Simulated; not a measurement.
As26+, configuration 2s2 2p3 3p2 (not the ground configuration). All-electron calculation, scalar-relativistic Kohn-Sham, LDA (Slater exchange, Perdew-Wang correlation), spin-polarised, spherical densities, finite nucleus; open shells are filled with parallel spins first; Fermi nuclear charge, rms radius 4.0968 fm. Program: a radial shooting solver on a logarithmic mesh with Libxc functionals.

Normalised radial functions P(r) = r R(r), r in bohr:

r	2p up	3p down
0.004485	0.0260	0.0141
0.006225	0.0475	0.0257
0.008573	0.0848	0.0459
0.0119	0.1520	0.0821
0.01639	0.2637	0.1422
0.02275	0.4517	0.2427
0.03133	0.7358	0.3923
0.04349	1.1503	0.6037
0.0599	1.6548	0.8421
0.08315	2.1690	1.0300
0.1145	2.4643	0.9878
0.159	2.3213	0.5085
0.2189	1.7015	-0.4085
0.3039	0.8702	-1.3947
0.4185	0.2830	-1.7125
0.5809	0.0460	-1.1594
0.8	0.0032	-0.4176
1.111	0.0001	-0.0632

2p up: eigenvalue -2965.0 eV, 0 radial nodes, <r> = 0.157 bohr, 90 % of the charge inside 0.253 bohr. 3p down (empty): eigenvalue -1173.4 eV, 1 radial node at r = 0.192 bohr, <r> = 0.422 bohr, 90 % of the charge inside 0.623 bohr.

Cost: the calculation behind this needed 0.06 s (wall time) on one thread of Intel Xeon Platinum 8488C. The host was shared with other jobs.
